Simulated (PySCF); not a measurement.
Dipole moment (D) of eight compounds of closed-shell metals: PBE beside PBE0, computed with PySCF for isolated molecules in the bases named; differences from unrounded values. The eight are the first of their class met in an unordered collection, after screening for sound electronic states; none was chosen by its value, except that the dipole had to exceed 0.05 D. Each molecule has one DFT geometry for both levels.

```csv
molecule,basis,PBE0,PBE,difference
"CHAlFNO₂, SMILES O=C=[N][Al]([OH])[F]",def2-TZVP,2.15,2.10,-0.04
"Al(F)(Me)2(OH2) (C2H8AlFO), SMILES O.[CH3][Al]([CH3])[F] (of its parts, which are bonded in the computed structure), neutral, multiplicity 1",def2-TZVP,3.68,3.60,-0.08
"Zn(SeH)(GeH3) (GeH4SeZn), SMILES [GeH3][Zn][SeH]",def2-TZVPD,0.99,0.91,-0.08
"CH5NOZn, SMILES [O]([Zn][NH2])C",def2-TZVP,2.20,2.07,-0.13
"Al(Cl)2(OMe) (CH3AlCl2O), SMILES C[O][Al]([Cl])[Cl]",def2-TZVP,1.71,1.67,-0.04
"H₄O₂SiZn, SMILES [OH][Zn][O][SiH3]",def2-TZVP,1.65,1.64,-0.01
"Ga(F)(SiH3)2 (FGaH6Si2), SMILES [F][Ga]([SiH3])[SiH3]",def2-TZVP,2.21,2.05,-0.16
"Ga(F)2(OH)(NH3) (F₂GaH₄NO), SMILES N.[OH][Ga]([F])[F] (of its parts, which are bonded in the computed structure), neutral, multiplicity 1",def2-TZVP,4.98,4.94,-0.04
```

PBE lies below PBE0 in 8 and above it in 0 of the eight; the mean signed difference is -0.07 and the largest -0.16 D.
